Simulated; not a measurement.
**Molecular dynamics of CH$_{4}$BFSi**

Input:

```yaml
crystal:
  periodic: [false, false, false]
  atoms:
    - { symbol: B, position_ang: [0.245594, 2.150042, -0.644263] }
    - { symbol: Si, position_ang: [0.719625, 0.249873, -0.385416] }
    - { symbol: C, position_ang: [-0.050571, -1.244149, 0.25895] }
    - { symbol: F, position_ang: [-1.094847, -1.352351, 1.134148] }
    - { symbol: H, position_ang: [-0.566249, 2.924831, -0.809712] }
    - { symbol: H, position_ang: [1.377105, 2.721047, -0.509838] }
    - { symbol: H, position_ang: [2.152366, -0.137074, -0.936717] }
    - { symbol: H, position_ang: [0.417822, -2.123068, -0.09789] }
magnetization:
  spin_polarized: true
basis:
  gaussian: { orbitals: "6-31G" }
hamiltonian:
  xc: { name: BHLYP }
  dispersion: d4
md:
  timestep: 0.5
  n_steps: 166
  ensemble: nve
  temperature: 400.0
  initial_velocities: maxwell_boltzmann
  seed: 171882
```

Command:

```bash
$ dft run input.yaml --threads 1 --pin off --max-ram 2048MiB --backend cpu --events-out ev --progress --plain --runs-dir out
```

It goes on from the last frame of an earlier run, with new velocities.

Output, in part (step lines, the closing report, with atoms numbered from 0):

```
md step     0: t =     0.00 fs  T =   400.0 K  F+E_penalty+E_count = -12364.81243436 eV  E_kin = 0.310224 eV  conserved = -12364.50221036 eV  (86 SCF iters)
[... lines left out ...]
Total energy: -12365.04753268 eV, -454.4071154956 hartree
Atom 0 at    -0.068466     1.871753    -0.324915 Å, force    -0.866383     1.026724    -1.141786 eV/Å
Atom 1 at     0.839953     0.100101    -0.451681 Å, force    -0.063465     2.506950    -0.565558 eV/Å
Atom 2 at     0.131787    -1.187920     0.346512 Å, force    -1.664349    -2.001164     1.718581 eV/Å
Atom 3 at    -1.104023    -0.954929     0.919154 Å, force    -0.850418     0.043616     0.444010 eV/Å
Atom 4 at    -0.824149     2.109231     0.531879 Å, force    -0.106275    -0.540123     0.831514 eV/Å
Atom 5 at    -0.225175     2.814198    -1.107050 Å, force     1.059272    -1.025776     0.194910 eV/Å
Atom 6 at     2.096440    -0.312884    -0.885999 Å, force     1.901065    -0.222403    -0.994249 eV/Å
Atom 7 at     0.349400    -2.227875     0.537293 Å, force     0.590553     0.212176    -0.487422 eV/Å
Dipole moment:     0.345471     0.021903    -0.147343 e Å
```

The steps, from the saved trajectory:

```tsv
time (fs)	T (K)	potential energy less start (eV)	conserved less start (meV/atom)
0.0	400	0.000	0.00
2.5	553	-0.120	-0.19
5.0	650	-0.195	-0.15
7.5	642	-0.189	-0.21
10.0	553	-0.119	-0.11
12.5	604	-0.159	-0.10
15.0	761	-0.282	-0.21
17.5	819	-0.326	-0.04
20.0	1060	-0.514	-0.30
22.5	890	-0.381	-0.15
25.0	702	-0.234	-0.02
27.5	792	-0.306	-0.28
30.0	652	-0.195	0.01
32.5	842	-0.345	-0.23
35.0	867	-0.363	-0.15
37.5	930	-0.412	-0.11
40.0	1145	-0.580	-0.27
42.5	1061	-0.514	-0.15
45.0	839	-0.342	-0.18
47.5	578	-0.138	-0.02
50.0	720	-0.250	-0.17
52.5	784	-0.300	-0.25
55.0	664	-0.205	-0.01
57.5	883	-0.377	-0.30
60.0	755	-0.275	-0.02
62.5	876	-0.371	-0.18
65.0	906	-0.395	-0.24
67.5	704	-0.236	-0.11
70.0	626	-0.177	-0.17
72.5	603	-0.158	-0.07
75.0	774	-0.292	-0.21
77.5	794	-0.306	-0.12
80.0	873	-0.369	-0.22
82.5	762	-0.282	-0.17
```

All steps were run. The conserved energy stayed within 0.33 meV per atom of its start (net change -0.081 meV per atom), so the integration is sound. The system heated up, since it started high on the potential surface and ran downhill. A run of 0.083 ps of so small a system gives no equilibrium averages. Limits of this set-up: no polarisation functions.

The same pairs are bonded in the first frame and the last. Pairs count as bonded within 1.25 times the sum of covalent radii (0.12 Å more for H–H).

Last frame:

```xyz
8
Properties=species:S:1:pos:R:3
B -0.069 1.872 -0.325
Si 0.840 0.100 -0.452
C 0.132 -1.188 0.346
F -1.104 -0.955 0.919
H -0.824 2.109 0.532
H -0.225 2.814 -1.107
H 2.096 -0.313 -0.886
H 0.349 -2.228 0.537
```

The run took 4.4 min on 1 thread of Intel(R) Xeon(R) 6975P-C (Granite Rapids), on a shared host, peak memory 0.16 GiB.
